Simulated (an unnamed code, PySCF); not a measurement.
Energy difference 3 R1 → 4 P1, each structure at its B3LYP-D3(BJ)/def2-TZVP stationary point, reached from a drawn start (curvature not checked).
P1, H6Si3 (SMILES [SiH2]1[SiH2][SiH2]1) (charge 0, multiplicity 1):
```xyz
9

Si     1.34948     0.00000     0.00000
H      2.16893     0.00000     1.23184
H      2.16893     0.00000    -1.23184
Si    -0.67476     1.16870     0.00000
H     -1.08446     1.87837     1.23185
H     -1.08446     1.87837    -1.23185
Si    -0.67476    -1.16870     0.00000
H     -1.08446    -1.87837     1.23185
H     -1.08446    -1.87837    -1.23185
```
R1, H8Si4 (SMILES [SiH2]1[SiH2][SiH2][SiH2]1) (charge 0, multiplicity 1), with a planar ring, not the puckered minimum:
```xyz
12

Si     1.67813     0.00000     0.00000
H      2.54511     0.00000     1.20579
H      2.54511     0.00000    -1.20579
Si     0.00000     1.67813     0.00000
H      0.00000     2.54511     1.20579
H      0.00000     2.54511    -1.20579
Si    -1.67813     0.00000     0.00000
H     -2.54511     0.00000     1.20579
H     -2.54511     0.00000    -1.20579
Si     0.00000    -1.67813     0.00000
H      0.00000    -2.54511     1.20579
H      0.00000    -2.54511    -1.20579
```

P less R. No zero-point or thermal terms.

Correlated levels freeze the cores. CBS: X⁻³ extrapolation of the correlation energy, Hartree–Fock from the larger set.

The values were computed with the unnamed code (Gaussian basis) for Hartree–Fock, density functionals and correlated methods; PySCF for the D3/D4 terms. No computed number here is a measurement.

The comparison value is 415.2 kJ/mol (MP2/CBS(cc-pV(T+d)Z, cc-pV(Q+d)Z) + ΔCCSD(T)/cc-pV(T+d)Z). It is a level with limits of its own, not the exact answer.

Task: Order these levels by how close they come to the comparison value for the reaction energy, closest first: PBE0-D3(BJ)/def2-TZVPP, HF/cc-pV(D+d)Z, PBE/def2-TZVPP, revPBE-D3(BJ)/def2-TZVPP, B3LYP-D4/def2-TZVPP. Give each level's value less the comparison value.

Result: PBE0-D3(BJ)/def2-TZVPP (2.6 kJ/mol), B3LYP-D4/def2-TZVPP (4.3 kJ/mol), HF/cc-pV(D+d)Z (9.1 kJ/mol), revPBE-D3(BJ)/def2-TZVPP (-11.1 kJ/mol), PBE/def2-TZVPP (-37.3 kJ/mol)

The unnamed code is an electronic-structure program.
